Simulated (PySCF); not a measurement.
H₄Si, triplet, at a square-planar GFN2-xTB geometry, not the tetrahedron of ground-state silane and not shown to be a minimum (a higher spin typed on purpose: for a closed-shell molecule this is an excited state).

Here is a job for PySCF.
```python
from pyscf import gto, scf, dft

mol = gto.M(
    atom='''
Si   -0.000000   -0.000000   -0.000000
H     0.216365    1.474167   -0.017222
H    -1.345013    0.204510    0.607778
H     1.345013   -0.204510   -0.607778
H    -0.216365   -1.474167    0.017222
''',
    basis='6-311g**',
    charge=0,
    spin=2,
    verbose=4,
)

mf = dft.UKS(mol)
mf.xc = 'revpbe'
mf.kernel()
```

Q: What does this run give for the total energy, nuclear repulsion energy, dipole moment, number of basis functions?

A: 
```
Quantity                           Result
-------------------------  --------------
total energy               -291.662313 Ha
nuclear repulsion energy       21.2474 Eh
dipole moment                      0.00 D
number of basis functions              50
```

These values belong to the state on which the SCF converged, which isn't shown to be the lowest.
